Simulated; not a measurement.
H3Ga, singlet, geometry from GFN2-xTB (such geometries of metal compounds can be far from the true shape). Base run: the program with SVWN5/STO-3G.

Input for the program:
Input:
```yaml
crystal:
  periodic: [false, false, false]
  atoms:
    - {symbol: Ga, position_ang: [0.00000000, -0.00000000, 0.00000000]}
    - {symbol: H, position_ang: [0.66218224, -0.42756453, 1.35383279]}
    - {symbol: H, position_ang: [-0.30059287, 1.51137788, -0.28202977]}
    - {symbol: H, position_ang: [-0.36158937, -1.08381336, -1.07180302]}
basis:
  gaussian:
    orbitals: STO-3G
hamiltonian:
  xc: {name: SVWN5}
```

The base run was repeated with changes; each row names its change, and settings that it needs were set with it.

| change | ΔE vs base (eV) | <S^2> |
|---|---|---|
| base | 0.00 | 0.000 |
| charge = -1; multiplicity = 2; reference = restricted open-shell | 2.22 | 0.750 |
| charge = 0; multiplicity = 3 | 0.49 | 2.003 |
| reference = unrestricted | [?] | [?] |
| charge = 1; multiplicity = 2 | [?] | 0.750 |
| charge = 0; multiplicity = 5 | 10.10 | 6.001 |
| charge = 2; multiplicity = 1 | [?] | 0.000 |
| charge = 1; multiplicity = 4 | 11.16 | 3.750 |
| charge = -1; multiplicity = 2 | 2.21 | 0.751 |
| charge = 0; multiplicity = 5; reference = restricted open-shell | 10.11 | 6.000 |
| charge = 1; multiplicity = 4; reference = restricted open-shell | 11.16 | 3.750 |

Problem. What belongs in the gaps?

Solution. 
- reference = unrestricted, ΔE vs base (eV): -0.28
- reference = unrestricted, <S^2>: 0.549
- charge = 1; multiplicity = 2, ΔE vs base (eV): 7.28
- charge = 2; multiplicity = 1, ΔE vs base (eV): 27.40

The base is the restricted singlet; at this level the unrestricted run falls below it to a broken-symmetry solution. That instability and the very low triplet belong to this minimal-basis calculation, not to real GaH3, an ordinary closed-shell molecule whose triplet lies far higher. All states are at the same geometry, so the differences are vertical. Another spin state of an ion may lie lower. Anions depend strongly on diffuse functions, and one that lies above the neutral species isn't bound at this level. A row whose <S^2> is well above S(S+1) is a mixture of spin states.
